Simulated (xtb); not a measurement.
Cl₂Mg, singlet, from a rough starting geometry (GFN-xTB shapes and energies of metal compounds can be far from the true ones).

Here is a job for xtb.
```
$ xtb mol.xyz --gfn 2 --opt vtight --json

# file mol.xyz
3

Mg    -0.01193029     0.03377251     0.06995403
Cl     1.50278046     0.36188117    -1.43745278
Cl    -1.46349882    -0.34168420     1.39414827
```

Question: What does this run give for the total energy at the end of the optimisation, HOMO-LUMO gap?

Answer: 
The total energy at the end of the optimisation comes out as -19.475704 Ry and the HOMO-LUMO gap is 2.72 eV.
